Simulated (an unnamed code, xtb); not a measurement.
**Two structures of CH3FGaS+**

Structure X: a singlet given by its coordinates. Structure Y: a singlet given by its coordinates. Both are isolated ions in the gas phase, relaxed with B3LYP/6-31G*.

X (Å):

```xyz
7

C    -0.0390    0.2924   -0.8609
F     2.6690    0.0395    0.3499
Ga    1.6545   -0.5170    1.6446
S    -0.5136   -0.2851    0.5952
H    -0.8006    0.5152   -1.6086
H     1.0098    0.4603   -1.1049
H     1.8374   -1.0392    3.0831
```

Close contacts (Å): C1–S4 1.64, F2–Ga3 1.74, Ga3–S4 2.42, C1–H5 1.09, C1–H6 1.09, Ga3–H7 1.54.

Y (Å):

```tsv
atom	x (Å)	y (Å)	z (Å)
C	1.0891	-0.3131	0.9292
F	-0.6895	-0.9933	-2.2866
Ga	-0.0556	-0.9295	-0.6940
S	2.1527	1.0268	0.4592
H	1.6627	-1.2140	1.1534
H	0.3533	-0.1082	1.7076
H	1.2778	2.0276	0.7020
```

Close contacts (Å): C1–Ga3 2.08, C1–S4 1.77, F2–Ga3 1.72, C1–H5 1.09, C1–H6 1.09, S4–H7 1.35.

Energies in hartree; the thermal terms are from B3LYP/6-31G* harmonic frequencies (ideal gas, rigid rotor, one conformer each, 298.15 K, 1 atm) and include the zero-point energy:

```
                                X            Y
E, CCSD(T)/def2-TZVP  −2460.515115  −2460.501495
   zero-point energy      0.036501      0.038771
        H(298 K) − E      0.043502      0.045776
        G(298 K) − E      0.005739      0.007178
```

**Question.** Work out ΔE, ΔE₀, ΔH and ΔG for X → Y in kcal/mol (1 Eh = 627.51 kcal/mol) and the equilibrium ratio [Y]/[X].

**Answer.** 1. ΔE = −2460.501495 − (−2460.515115) = +0.013620 Eh = +8.55 kcal/mol.
2. ΔE₀ = ΔE + ΔZPE = +0.013620 + (+0.002270) Eh = +9.97 kcal/mol.
3. ΔH = ΔE + (+0.002274) Eh = +9.97 kcal/mol.
4. ΔG = ΔE + (+0.001439) Eh = +9.45 kcal/mol, so ΔS = (ΔH − ΔG)/T = +7.4 J/(mol K).
5. kT = 0.9442 mEh, so K = [Y]/[X] = exp(−ΔG/kT) = exp(−15.95) ≈ 1.2 × 10^−7.

Structure X is favoured at this temperature. An error of 1 kcal/mol in ΔG would change K by a factor of 5.4. Mirror images and further conformers aren't counted.

Other levels gave ΔE = +4.3 (B3LYP/6-31G*); +12.7 (HF/def2-TZVP); +5.9 (MP2/def2-TZVP) kcal/mol. The correlated steps freeze 16 core orbitals; the filled d shell of Ga is correlated, in a basis made for valence electrons. Programs: unnamed code.

The unnamed code was a development build.
